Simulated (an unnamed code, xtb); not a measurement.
## Ligand exchange: NaBr + CH4 → CH3Na + HBr

Species: NaBr, singlet; CH4 (methane) `C`, singlet; CH3Na `[CH3][Na]`, singlet; HBr (hydrogen bromide), singlet. The partners trade Br for CH3: Na–Br and H–CH3 bonds give way to Na–CH3 and H–Br.

Shapes, held fixed at every level: PBE0-D4/def2-TZVP. Programs: unnamed code, xtb 6.7.1. The zero-point and thermal change to 298 K, harmonic and unscaled (PBE0-D4/def2-TZVP), is -16.1 kJ/mol.

Q: Estimate ΔH(298 K) of this reaction.

A: The highest level, CCSD(T)/def2-TZVPP, gives ΔH(298 K) = +285.7 kJ/mol; the levels span +184.0 to +307.7. GFN0-xTB strays far from the other rows. The column of differences is taken from that level and isn't an error. No measured value is set beside it here. Relativity is left out for Br. Outer-core shells of Br, Na are correlated, in sets that cover them unevenly. Core time is wall time times threads, on shared x86 and Arm servers, and rough.

```tsv
level	kind	ΔH(298 K) (kJ/mol)	less CCSD(T)/def2-TZVPP	core time (sum over the molecules)
GFN0-xTB	semi-empirical	+184.0	-101.7	–
SPW92/def2-TZVPP	LDA	+264.0	-21.7	3.1 s
PBE-D4/def2-TZVPP	GGA	+267.4	-18.3	5.1 s
BHLYP-D4/def2-TZVPP	global hybrid	+305.4	+19.7	5 s
wB97X-V/def2-TZVPP	range-separated hybrid	+297.5	+11.8	13 s
MP2/def2-SVP	perturbation theory	+307.7	+22.0	–
CCSD/def2-TZVPP	coupled cluster or CI	+291.9	+6.2	–
CCSD(T)/def2-TZVPP	coupled cluster or CI	+285.7	0.0	14 s
```

Timing: runs on 1 to 2 threads of various AMD EPYC and Intel Xeon processors (where recorded). For example: PBE0-D4/def2-TZVP vibrational analysis in the unnamed code (4 runs, 2 to 5 atoms), 1.7 to 12 s each on 2 threads. Some hosts were shared, and the unnamed code was a development build.
